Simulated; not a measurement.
Coupled-cluster diagnostics for Cu(THT)(vinyl) (C6H11CuS).

Geometry of the singlet (PBE-D4/def2-SVP):

```xyz
19

Cu   -0.657    1.247   -0.658
S     0.672   -0.399   -1.410
C    -0.239   -1.877   -0.708
C     0.579   -2.360    0.497
C     1.267   -1.136    1.114
C     1.932   -0.398   -0.045
H    -0.335   -2.636   -1.507
H    -1.250   -1.528   -0.422
H    -0.074   -2.885    1.225
H     1.348   -3.088    0.162
H     0.513   -0.469    1.586
H     2.008   -1.418    1.890
H     2.189    0.656    0.175
H     2.837   -0.924   -0.414
C    -1.762    2.610    0.027
C    -2.180    3.697   -0.662
H    -2.118    2.554    1.079
H    -1.900    3.880   -1.716
H    -2.832    4.475   -0.214
```

Correlated methods freeze 20 core orbitals.

Question: Estimate the CCSD(T) correlation energy, the shares of MP2 and (T), T1 and the reference's ⟨S²⟩ for: charge 0, singlet, own geometry in def2-SVP; and the rough time on 4 threads of INTEL XEON PLATINUM 8581C on a shared host.

Answer: 
```
                          state     basis  correlation (eV)  MP2 share (%)  (T) share (%)     T1  ⟨S²⟩ (pure)  wall time                  remarks
charge 0, singlet, own geometry  def2-SVP           -38.161           93.3            3.9  0.018  0.00 (0.00)       71 s  restricted SCF unstable
```
Customary marks for T1 are 0.02 (closed shells), 0.045 (open shells) and about 0.05 (3d metals). T1 stays under 0.02 throughout.

The run behind this (19 atoms in its input) took 71 s of wall time on 4 threads of Intel Xeon Platinum 8581C. Launch command: `dft run in.yaml --threads 4 --pin off --events-out ev --progress --plain --max-ram 4787MiB`. The machine was shared with other jobs. The program was a development build.
